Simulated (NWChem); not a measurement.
System: C2H3NO2Si; SMILES O1[Si@@H](C=O)N=C1

The following NWChem deck was run.

```
start job
memory heap 200 mb stack 900 mb global 1100 mb
geometry units angstroms noautoz
  O     -0.013827     2.649719    -0.012559
  C     -0.165973     1.567589     0.495137
  Si     0.054915    -0.041068    -0.531478
  N      1.133071    -1.253233     0.187237
  C      0.035727    -1.883310     0.410682
  O     -1.096916    -1.268472    -0.040406
  H     -0.418992     1.471142     1.586396
  H      0.089185     0.243733    -1.985489
  H     -0.096256    -2.848704     0.925342
end
basis spherical
  * library def2-svp
end
dft
  xc pw6b95
  iterations 150
  mulliken
end
task dft energy
```

NWChem printed, in part:

```
             Northwest Computational Chemistry Package (NWChem) 7.3.0
             --------------------------------------------------------

 C1  symmetry detected

                             Geometry "geometry" -> ""
                             -------------------------

 Output coordinates in angstroms (scale by  1.889725989 to convert to a.u.)

  No.       Tag          Charge          X              Y              Z
 ---- ---------------- ---------- -------------- -------------- --------------
    1 O                    8.0000     0.04885316     2.67457934     0.03435619
    2 C                    6.0000    -0.08686266     1.58727419     0.53561230
    3 Si                  14.0000     0.04989821    -0.00913134    -0.52424291
    4 N                    7.0000     1.15313085    -1.24498504     0.11125608
    5 C                    6.0000     0.06292724    -1.86432437     0.39226038
    6 O                    8.0000    -1.08654249    -1.22884492     0.01906939
    7 H                    1.0000    -0.27471956     1.47836371     1.63879639
    8 H                    1.0000     0.00002886     0.29606497    -1.97365737
    9 H                    1.0000    -0.05067310    -2.83526898     0.90082850

 Effective nuclear repulsion energy (a.u.)     274.7843090454

                                 NWChem DFT Module
                                 -----------------

 Summary of "ao basis" -> "ao basis" (spherical)
 ------------------------------------------------------------------------------
       Tag                 Description            Shells   Functions and Types
 ---------------- ------------------------------  ------  ---------------------
 O                          def2-svp                 6       14   3s2p1d
 C                          def2-svp                 6       14   3s2p1d
 Si                         def2-svp                 8       18   4s3p1d
 N                          def2-svp                 6       14   3s2p1d
 H                          def2-svp                 3        5   2s1p

            General Information
            -------------------
          SCF calculation type: DFT
          Wavefunction type:  closed shell.
          No. of atoms     :     9
          No. of electrons :    52
           Alpha electrons :    26
            Beta electrons :    26
          Charge           :     0
          Spin multiplicity:     1
          Use of symmetry is: off; symmetry adaption is: off
          Maximum number of iterations: 150
          AO basis - number of functions:   103
                     number of shells:    47
          Convergence on energy requested:  1.00D-06
          Convergence on density requested:  1.00D-05
          Convergence on gradient requested:  5.00D-04

              XC Information
              --------------
                       PW6B95 Method XC Functional
                     Hartree-Fock (Exact) Exchange  0.280
                    PW6B95 GGA Exchange Functional  0.720
                      PW6B95 Correlation Potential  1.000

             Grid Information
             ----------------
          Grid used for XC integration:  medium
          Radial quadrature: Mura-Knowles
          Angular quadrature: Lebedev.
          Tag              B.-S. Rad. Rad. Pts. Rad. Cut. Ang. Pts.
          ---              ---------- --------- --------- ---------
          O                   0.60       49          13.0       434
          C                   0.70       49          11.0       434
          Si                  1.10       88          10.0       590
          N                   0.65       49          10.0       434
          H                   0.35       45          11.0       434
          Grid pruning is: on
          Number of quadrature shells:   468
          Spatial weights used:  Erf1

      Superposition of Atomic Density Guess
      -------------------------------------

 Sum of atomic energies:        -569.11249176

      Non-variational initial energy
      ------------------------------

 Total energy =    -571.808314
 1-e energy   =   -1329.224630
 2-e energy   =     482.632007
 HOMO         =      -0.272676
 LUMO         =      -0.079791

     ---------------------------------------------
      Total Density - Mulliken Population Analysis
     ---------------------------------------------

    Atom       Charge   Shell Charges
 -----------   ------   -------------------------------------------------------
    1 O    8     8.65   1.99  1.13  0.68  3.02  1.81  0.01
    2 C    6     5.56   1.99  0.96  0.34  1.55  0.65  0.07
    3 Si  14    12.93   2.00  1.99  0.97  0.21  5.93  0.95  0.61  0.26
    4 N    7     7.86   1.99  1.11  0.63  2.51  1.60  0.02
    5 C    6     5.29   1.99  0.92  0.22  1.55  0.51  0.09
    6 O    8     8.74   1.99  1.12  0.71  3.00  1.91  0.01
    7 H    1     0.96   0.69  0.25  0.02
    8 H    1     1.07   0.69  0.38  0.01
    9 H    1     0.92   0.67  0.23  0.02

   convergence    iter        energy       DeltaE   RMS-Dens  Diis-err
 ---------------- ----- ----------------- --------- --------- ---------
 d= 0,ls=0.0,diis     1   -572.7775279043 -8.48D+02  1.94D-02  1.42D+00
 d= 0,ls=0.0,diis     2   -572.4524465727  3.25D-01  1.21D-02  4.95D+00
 d= 0,ls=0.0,diis     3   -572.9576638240 -5.05D-01  2.54D-03  9.72D-02
 d= 0,ls=0.0,diis     4   -572.9639019111 -6.24D-03  1.04D-03  3.66D-02
 d= 0,ls=0.0,diis     5   -572.9672693765 -3.37D-03  2.51D-04  1.03D-03
  Resetting Diis
 d= 0,ls=0.0,diis     6   -572.9673710982 -1.02D-04  7.55D-05  7.11D-05
 d= 0,ls=0.0,diis     7   -572.9673756793 -4.58D-06  9.76D-05  3.40D-05
 d= 0,ls=0.0,diis     8   -572.9673629404  1.27D-05  6.56D-05  1.56D-04
 d= 0,ls=0.0,diis     9   -572.9673793788 -1.64D-05  4.07D-06  2.43D-07
 d= 0,ls=0.0,diis    10   -572.9673794049 -2.62D-08  1.69D-06  3.43D-08

         Total DFT energy =     -572.967379404918
      One electron energy =    -1332.252578919424
           Coulomb energy =      542.091385587750
    Exchange-Corr. energy =      -57.590495118608
 Nuclear repulsion energy =      274.784309045363

 Numeric. integr. density =       52.000005637669

                       DFT Final Molecular Orbital Analysis
                       ------------------------------------

 Vector   24  Occ=2.000000D+00  E=-3.119477D-01
              MO Center=  1.3D-01, -1.2D+00,  5.3D-02, r^2= 2.2D+00
   Bfn.  Coefficient  Atom+Function         Bfn.  Coefficient  Atom+Function
  ----- ------------  ---------------      ----- ------------  ---------------
    80      0.370143  6 O  pz                52      0.333257  4 N  pz
    83      0.302471  6 O  pz                55     -0.261888  4 N  pz
    79      0.211401  6 O  py                51      0.206840  4 N  py
    82      0.171676  6 O  py                66     -0.161290  5 C  pz
    54     -0.158860  4 N  py                50     -0.108855  4 N  px

 Vector   25  Occ=2.000000D+00  E=-3.036961D-01
              MO Center=  6.4D-01, -1.0D+00,  1.4D-01, r^2= 2.8D+00
   Bfn.  Coefficient  Atom+Function         Bfn.  Coefficient  Atom+Function
  ----- ------------  ---------------      ----- ------------  ---------------
    50      0.396468  4 N  px                78     -0.300522  6 O  px
    53     -0.278018  4 N  px                81     -0.234420  6 O  px
    52      0.202726  4 N  pz                49     -0.188214  4 N  s
    31      0.184312  3 Si s                 48     -0.173470  4 N  s
    55     -0.134675  4 N  pz                36      0.129908  3 Si px

 Vector   26  Occ=2.000000D+00  E=-2.799837D-01
              MO Center=  6.9D-02,  1.5D+00,  2.5D-01, r^2= 3.4D+00
   Bfn.  Coefficient  Atom+Function         Bfn.  Coefficient  Atom+Function
  ----- ------------  ---------------      ----- ------------  ---------------
     6      0.430378  1 O  pz                 9      0.323043  1 O  pz
    89     -0.249511  7 H  s                  5      0.238004  1 O  py
    37      0.211982  3 Si py                90     -0.205166  7 H  s
     8      0.191225  1 O  py                20     -0.169464  2 C  pz
    17      0.156390  2 C  s                 31      0.153348  3 Si s

 Vector   27  Occ=0.000000D+00  E=-8.201983D-02
              MO Center= -2.1D-02,  1.4D+00,  1.1D-01, r^2= 2.7D+00
   Bfn.  Coefficient  Atom+Function         Bfn.  Coefficient  Atom+Function
  ----- ------------  ---------------      ----- ------------  ---------------
     4      0.388887  1 O  px                 7      0.380385  1 O  px
    39     -0.381861  3 Si px                21     -0.377373  2 C  px
    18     -0.373951  2 C  px                49      0.257046  4 N  s
    77     -0.178809  6 O  s                 36     -0.172601  3 Si px
    42     -0.114310  3 Si d -2              51     -0.097988  4 N  py

 Vector   28  Occ=0.000000D+00  E=-1.404859D-02
              MO Center=  2.6D-01, -1.4D+00,  1.4D-01, r^2= 2.5D+00
   Bfn.  Coefficient  Atom+Function         Bfn.  Coefficient  Atom+Function
  ----- ------------  ---------------      ----- ------------  ---------------
    69     -0.528200  5 C  pz                41      0.518396  3 Si pz
    66     -0.463082  5 C  pz                17     -0.432511  2 C  s
    95      0.363861  8 H  s                 40      0.319403  3 Si py
    55      0.304577  4 N  pz                68     -0.300600  5 C  py
    52     -0.267013  4 N  pz                65     -0.235162  5 C  py

 Vector   29  Occ=0.000000D+00  E= 2.313770D-02
              MO Center=  2.2D-01,  5.5D-01, -5.0D-01, r^2= 3.6D+00
   Bfn.  Coefficient  Atom+Function         Bfn.  Coefficient  Atom+Function
  ----- ------------  ---------------      ----- ------------  ---------------
    40      0.789964  3 Si py                39      0.698880  3 Si px
    95     -0.491909  8 H  s                 17     -0.442860  2 C  s
    77      0.420726  6 O  s                 21     -0.356657  2 C  px
    32      0.327258  3 Si s                 22      0.288024  2 C  py
    49     -0.282816  4 N  s                 18     -0.275487  2 C  px

     ---------------------------------------------
      Total Density - Mulliken Population Analysis
     ---------------------------------------------

    Atom       Charge   Shell Charges
 -----------   ------   -------------------------------------------------------
    1 O    8     8.19   1.99  1.11  0.68  2.82  1.57  0.02
    2 C    6     6.00   1.99  0.96  0.30  1.97  0.70  0.07
    3 Si  14    13.33   2.00  1.98  1.07  0.14  5.93  1.25  0.59  0.37
    4 N    7     7.36   1.99  1.05  0.65  2.33  1.32  0.03
    5 C    6     5.71   1.99  0.94  0.17  1.99  0.53  0.10
    6 O    8     8.43   1.99  1.09  0.74  2.86  1.74  0.01
    7 H    1     0.96   0.75  0.19  0.02
    8 H    1     1.05   0.74  0.30  0.01
    9 H    1     0.96   0.75  0.19  0.02

     -------------------------------------------
      Total Density - Lowdin Population Analysis
     -------------------------------------------

    Atom       Charge   Shell Charges
 -----------   ------   -------------------------------------------------------
    1 O    8     8.10   1.98  0.94  0.65  2.68  1.83  0.03
    2 C    6     6.03   1.97  0.65  0.37  1.78  1.09  0.17
    3 Si  14    13.35   2.00  1.93  0.66  0.31  5.82  1.24  0.85  0.54
    4 N    7     7.30   1.97  0.83  0.55  2.19  1.71  0.05
    5 C    6     5.90   1.96  0.60  0.30  1.78  1.03  0.22
    6 O    8     8.26   1.97  0.94  0.63  2.72  1.98  0.02
    7 H    1     1.00   0.65  0.28  0.07
    8 H    1     1.08   0.64  0.41  0.03
    9 H    1     0.98   0.64  0.27  0.07

     Multipole analysis of the density
     ---------------------------------

     L   x y z        total         alpha         beta         nuclear
     -   - - -        -----         -----         ----         -------
     0   0 0 0     -0.000000    -26.000000    -26.000000     52.000000

     1   1 0 0     -0.369575     -0.184787     -0.184787      0.000000
     1   0 1 0     -0.341351     -0.170676     -0.170676     -0.000000
     1   0 0 1      0.112917      0.056459      0.056459     -0.000000

     2   2 0 0    -33.775228    -50.729860    -50.729860     67.684493
     2   1 1 0      0.686602      0.562149      0.562149     -0.437696
     2   1 0 1     -0.466220      0.208743      0.208743     -0.883706
     2   0 2 0    -33.501374   -242.515855   -242.515855    451.530335
     2   0 1 1     -0.138925      0.568746      0.568746     -1.276417
     2   0 0 2    -27.987167    -38.961729    -38.961729     49.936290
```

Level: PW6B95/def2-SVP. Structure relaxed at the PBE0/def2-SVP level.
